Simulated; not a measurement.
Co II, 26 electrons, occupied as [Ar] 3d8. All-electron calculation, non-relativistic Kohn-Sham, r2SCAN, spin-polarised, spherical densities, point nucleus; open shells are filled with parallel spins first; meta-GGA in the generalised Kohn-Sham scheme. Program: a radial shooting solver on a logarithmic mesh with Libxc functionals.

Radial electron density D(r) = 4 pi r^2 rho(r):

```
   r/bohr * D(r) (the largest magnitude, 36.4, reaches the edge; | marks zero)
 0.005519 |     *
 0.006323 |      *
 0.007245 |        *
 0.008234 |          *
 0.009433 |             *
  0.01081 |                *
  0.01238 |                   *
  0.01419 |                       *
  0.01625 |                           *
  0.01862 |                               *
  0.02133 |                                    *
  0.02444 |                                        *
    0.028 |                                           *
  0.03208 |                                              *
  0.03675 |                                                *
  0.04211 |                                                *
  0.04824 |                                               *
  0.05527 |                                            *
  0.06332 |                                         *
  0.07255 |                                       *
  0.08312 |                                     *
  0.09523 |                                      *
   0.1091 |                                         *
    0.125 |                                             *
   0.1421 |                                                 *
   0.1628 |                                                     *
   0.1865 |                                                      *
   0.2136 |                                                   *
   0.2448 |                                             *
   0.2804 |                                    *
   0.3213 |                            *
   0.3681 |                       *
   0.4217 |                     *
   0.4831 |                      *
   0.5535 |                         *
   0.6341 |                           *
   0.7265 |                           *
   0.8323 |                        *
   0.9536 |                   *
    1.093 |              *
    1.252 |          *
    1.434 |      *
    1.643 |   *
    1.882 |  *
    2.157 | *
    2.451 |*
    2.808 |*
    3.217 *
    3.686 *
    4.223 *
    4.838 *
    5.543 *
     6.35 *
    7.275 *
```

D(r) has 3 maxima, at r = 0.0398, 0.181, 0.671 bohr, and minima at 0.0865, 0.422 bohr, inside which lie 2.12, 10.75 electrons.

Time and hardware: the calculation behind this took 0.19 s of wall time on one thread (processor not recorded).
